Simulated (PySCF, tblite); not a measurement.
Isomers of C3H13ClSi4. Computed with GFN2-xTB (tblite): harmonic, unscaled wavenumbers at the GFN2-xTB geometry, gas phase. Against measured fundamentals such values can be off by several per cent, at times by over 20. Modes of hydrogen on silicon can be 10 to 20 % off. One conformer each.

Electronic energies: PBE0/pcSseg-1 single points on the GFN2-xTB geometries (PySCF, gas phase).

| SMILES | electronic energy, lowest = 0 (kcal/mol) |
| --- | --- |
| [SiH3][SiH2][SiH2][Si@@H](Cl)C1CC1 | 23.1 |
| CC(C)[Si]1(Cl)[SiH2][SiH2][SiH2]1 | 0.0 |
| C=C[SiH2][Si@](C)([SiH3])[SiH2]Cl | 16.7 |
| C=C(C)[Si]([SiH3])([SiH3])[SiH2]Cl | 23.0 |
| [SiH3][Si@@H]([SiH2][SiH2]Cl)C1CC1 | 26.0 |
| C=CC[SiH2][Si]([SiH3])([SiH3])Cl | 23.9 |
| C[C@@H](Cl)C[SiH]1[SiH2][SiH2][SiH2]1 | 30.6 |
| C=CC[Si@H](Cl)[SiH]([SiH3])[SiH3] | 19.8 |

Task: How do GFN2-xTB zero-point energies change the relative energies?

Result: 
| SMILES | ZPE (kcal/mol) | of it from modes above 1550 cm⁻¹ | electronic (kcal/mol) | with ZPE, lowest = 0 (kcal/mol) | lowest mode (cm⁻¹) | rings |
| --- | --- | --- | --- | --- | --- | --- |
| CC(C)[Si]1(Cl)[SiH2][SiH2][SiH2]1 | 90.1 | 48.7 | 0.0 | 0.0 | 36 | 1 |
| C=C[SiH2][Si@](C)([SiH3])[SiH2]Cl | 85.6 | 50.6 | 16.7 | 12.2 | 10 | 0 |
| C=CC[Si@H](Cl)[SiH]([SiH3])[SiH3] | 84.8 | 49.4 | 19.8 | 14.5 | 18i | 0 |
| C=C(C)[Si]([SiH3])([SiH3])[SiH2]Cl | 84.8 | 49.6 | 23.0 | 17.8 | 23 | 0 |
| [SiH3][SiH2][SiH2][Si@@H](Cl)C1CC1 | 86.2 | 47.0 | 23.1 | 19.2 | 13i | 1 |
| C=CC[SiH2][Si]([SiH3])([SiH3])Cl | 84.6 | 49.6 | 23.9 | 18.4 | 21 | 0 |
| [SiH3][Si@@H]([SiH2][SiH2]Cl)C1CC1 | 86.1 | 47.0 | 26.0 | 22.0 | 19i | 1 |
| C[C@@H](Cl)C[SiH]1[SiH2][SiH2][SiH2]1 | 87.9 | 47.3 | 30.6 | 28.5 | 38 | 1 |

The zero-point energies span 5.5 kcal/mol, from `C=CC[SiH2][Si]([SiH3])([SiH3])Cl` to `CC(C)[Si]1(Cl)[SiH2][SiH2][SiH2]1`. Slightly imaginary modes are left out of the zero-point energy: `C=CC[Si@H](Cl)[SiH]([SiH3])[SiH3]` 17.5i cm⁻¹, `[SiH3][SiH2][SiH2][Si@@H](Cl)C1CC1` 12.7i cm⁻¹ and `[SiH3][Si@@H]([SiH2][SiH2]Cl)C1CC1` 18.6i cm⁻¹. The lowest isomer stays, but the order above it changes.

Task: And how do the electronic energies of GFN2-xTB itself compare?

Result: `CC(C)[Si]1(Cl)[SiH2][SiH2][SiH2]1` 3.3; `C=C[SiH2][Si@](C)([SiH3])[SiH2]Cl` 13.9; `C=CC[Si@H](Cl)[SiH]([SiH3])[SiH3]` 7.0; `C=C(C)[Si]([SiH3])([SiH3])[SiH2]Cl` 2.6; `[SiH3][SiH2][SiH2][Si@@H](Cl)C1CC1` 2.1; `C=CC[SiH2][Si]([SiH3])([SiH3])Cl` 5.8; `[SiH3][Si@@H]([SiH2][SiH2]Cl)C1CC1` 0.0; `C[C@@H](Cl)C[SiH]1[SiH2][SiH2][SiH2]1` 31.2 kcal/mol, lowest = 0. Against the energies above, taken from the same isomer `CC(C)[Si]1(Cl)[SiH2][SiH2][SiH2]1`, the largest difference is 29.3 kcal/mol.

Wall time of the runs with 21 atoms in the input: PBE0/pcSseg-1 NMR shielding in PySCF (8 runs), 39 s to 2.1 min each. They ran on one thread of Arm Neoverse N1 or Intel Xeon 6975P-C. The times give a sense of scale. The hosts were shared with other jobs.
